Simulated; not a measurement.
Geometry optimisation, DFT PBE-D3(BJ), scalar-relativistic, plane waves, PAW.

Input file:

```yaml
accuracy: low
crystal:
  lattice:
    - [8.08248, 0.0, 0.0]
    - [0.0, 8.08248, 0.0]
    - [0.0, 0.0, 8.08248]
  atoms:
    - { symbol: C, position: [0.3394916, 0.0142334, 0.161398] }
    - { symbol: O, position: [0.4018489, -0.0888638, 0.0792484] }
    - { symbol: O, position: [0.2771343, 0.1173307, 0.2435476] }
    - { symbol: C, position: [0.9236518, 0.8179165, 0.5130294] }
    - { symbol: O, position: [0.9975526, 0.8155484, 0.6387239] }
    - { symbol: O, position: [0.8497511, 0.8202846, 0.387335] }
    - { symbol: C, position: [0.9942826, 0.3710477, 0.1156565] }
    - { symbol: O, position: [0.9569583, 0.3571661, 0.2559427] }
    - { symbol: O, position: [1.031607, 0.3849293, -0.0246297] }
    - { symbol: C, position: [0.6867224, 0.5684246, 0.1159721] }
    - { symbol: O, position: [0.6721627, 0.6489819, 0.2366558] }
    - { symbol: O, position: [0.7012821, 0.4878672, -0.0047116] }
    - { symbol: C, position: [0.9943223, 0.0283771, 0.944591] }
    - { symbol: O, position: [0.849567, 0.0272318, 0.9622151] }
    - { symbol: O, position: [1.1390776, 0.0295224, 0.9269668] }
    - { symbol: C, position: [0.6052736, 0.1155559, 0.4803606] }
    - { symbol: O, position: [0.6064768, 0.1100603, 0.6260808] }
    - { symbol: O, position: [0.6040704, 0.1210515, 0.3346404] }
    - { symbol: C, position: [0.2298113, 0.6400639, 0.7805186] }
    - { symbol: O, position: [0.2295102, 0.6407155, 0.9263456] }
    - { symbol: O, position: [0.2301124, 0.6394122, 0.6346917] }
    - { symbol: C, position: [0.8262187, 0.388575, 0.5235831] }
    - { symbol: O, position: [0.7036333, 0.4578114, 0.4855678] }
    - { symbol: O, position: [0.9488042, 0.3193386, 0.5615984] }
basis:
  ecutwfc: 420.0
kpoints:
  mp_grid: { grid: [1, 1, 1] }
hamiltonian:
  xc: pbe
  dispersion: d3bj
scf:
  occupations: { method: fermi_dirac, width: 0.02 }
  lower_state_search: "off"
relax:
  f_tol: 0.3
  max_steps: 15
  adjacent_minimum: "off"
output:
  write_density: true
  write_potential: true
  elf: true
  volumetric_format: npy
```

Command:

```bash
$ dft run input.yaml --threads 1 --pin off --max-ram 3072MiB --backend cpu --events-out ev --progress --plain --runs-dir out
```

**Question.** Where does it end, and by what steps?

**Answer.** The run ended unconverged. The force dipped under the threshold on the way, but the program's further checks kept it going. Limits of this set-up: coarse k mesh, low accuracy level. After 14 steps the energy has fallen by 1.658 eV; O24 moved furthest, 1.66 Å.

```csv
step,energy less start (eV),largest force component (eV/Å),accepted
0,0.0000,1.702,yes
1,-0.8083,0.483,yes
2,-1.0751,0.752,yes
3,-1.2015,0.638,yes
4,-1.2857,1.097,yes
5,-1.4165,0.348,yes
6,-1.4949,0.097,yes
7,-1.5089,0.956,yes
8,-1.5720,0.095,yes
9,-1.5914,0.609,yes
10,-1.6074,0.571,yes
11,-1.6193,0.856,yes
12,-1.6342,0.808,yes
13,-1.6513,0.536,yes
14,-1.6583,0.409,yes
```

```xyz
24
Lattice="8.0825 0.0000 0.0000 0.0000 8.0825 0.0000 0.0000 0.0000 8.0825" Properties=species:S:1:pos:R:3
C 2.912 -0.436 0.932
O 3.685 -0.444 0.053
O 2.147 -0.425 1.822
C 7.245 6.593 3.407
O 7.434 6.269 4.517
O 7.053 6.925 2.298
C 8.437 3.011 1.723
O 7.816 3.570 2.552
O 9.055 2.449 0.901
C 5.037 4.732 1.079
O 4.360 5.107 1.954
O 5.721 4.356 0.209
C 7.723 0.196 7.243
O 6.662 0.610 7.526
O 8.783 -0.224 6.957
C 4.847 1.244 3.335
O 5.172 0.604 4.266
O 4.530 1.881 2.400
C 2.411 4.969 6.069
O 2.430 4.845 7.237
O 2.393 5.088 4.903
C 6.643 3.494 5.589
O 5.582 3.684 5.128
O 7.705 3.292 6.041
```

Time of the run: 61 s on 1 thread of Arm Neoverse V1, with other jobs on the host, peak memory 0.49 GiB.
